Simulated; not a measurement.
Exchange energies: the exact (Fock) value of the Kohn-Sham orbitals and density-functional approximations, as 100 (|E| - |E exact|)/|E exact|, negative where the magnitude is too small. Species: Au [Xe] 4f14 5d10 6s1; Ca2+ [Ar]. Calculated with a radial shooting solver on a logarithmic mesh with Libxc functionals: non-relativistic Kohn-Sham, PBE, spin-polarised, spherical densities, point nucleus. Every spin shell is full or empty, so the densities are truly spherical. Functionals are evaluated on that one density, not self-consistently.

functional             Au      Ca2+
exact (hartree)  -338.083  -34.9360
LDA                 -3.78     -7.44
B88                 +0.10     -0.04
PBE                 -0.30     -0.57
PW91                +0.09     -0.14
PW86                -0.34     +0.35
OPTX                +1.92     +0.14
AM05                -3.58     -6.58
APBE                +0.29     +0.50
Tao-Mo              -0.80     -0.27
TASK                -1.81     -2.90

Of two timed runs behind this, the shorter took 0.13 s of wall time and the longer 0.31 s, on one thread (processor not recorded).
